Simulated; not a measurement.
Species: CH2O, SMILES `[CH]O` (charge 0, multiplicity 1).

### Question
Give a relaxed geometry from the program with PBE0-D3(BJ)/def2-TZVP.

### Answer
One answer among several that fit: the end point of this relaxation (other conformers can exist; outside a Z-matrix the atoms follow the SMILES, hydrogens last).
Z-matrix (Å, degrees):
```
O
H 1 0.9746
C 1 1.2987 2 115.85
H 3 1.1224 1 107.31 2 0.00
```
